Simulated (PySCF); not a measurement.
## Unknown compound

An unknown has the formula C5H12N2Si2. Its calculated NMR data are:

1H NMR (400 MHz, computed): δ 7.70 (m, 1H), 6.88 (m, 1H), 5.46 (sept, 1H), 4.53 (s, 3H), 0.59 (d, 6H).

13C{1H} NMR (computed): δ 148.5 (C), 138.3 (CH), 121.6 (CH), -1.6 (CH3).

Computed data (PySCF 2.14): geometry: GFN2-xTB, shielding tensors at PBE0/pcSseg-1 (GIAO). One conformer, rapidly exchanging positions averaged, relativity neglected, no solvent model.

Scale: 1H, 13C against TMS (reference shieldings calculated alike).

What is the structure?

Answers


Rings plus π bonds: 3 (1 ring in the answer). 4 carbon signals for 5 carbons: some carbons are equivalent by symmetry or fast rotation. Carbon types of the structure: 1 × C, 2 × CH, 2 × CH3, leaving 4 H on heteroatoms. δC 148.5: substituted aromatic carbon next to a ring nitrogen. δC 138.3: aromatic CH next to a ring nitrogen. δC 121.6: aromatic CH. δC -1.6: methyl carbon bonded to Si; an electropositive neighbour leaves it electron-rich and shielded. δH 7.70: hydrogen on an aromatic CH next to a ring nitrogen; aromatic region. δH 6.88: hydrogen on an aromatic CH; aromatic region. δH 0.59: hydrogen on a methyl carbon bonded to Si; an electropositive neighbour shields it, as in TMS itself.

These data were computed for `InChI=1S/C5H12N2Si2/c1-9(2)7-4-3-5(8)6-7/h3-4,9H,1-2,8H3`.

The shifts were computed for this structure.

Shifts are as computed. Against solution values, carbons near 30 ppm lie about +3 ppm off and those near 130 ppm about +5 ppm. Of 1211 compounds with measured shifts, 218 miss one by over three times the rms of a fit or turn the order of signals round; such compounds aren't used in these exercises. Multiplicities follow the n + 1 count of equivalent neighbours, as no J values were calculated; m marks all less simple cases, F and P coupling included.

Run time: the PBE0/pcSseg-1 NMR shielding run behind this (21 atoms in its input) took 40 s (wall time) on one thread of Arm Neoverse V2, with a peak memory of 1 GiB. The host was shared with other jobs, which can slow a run.
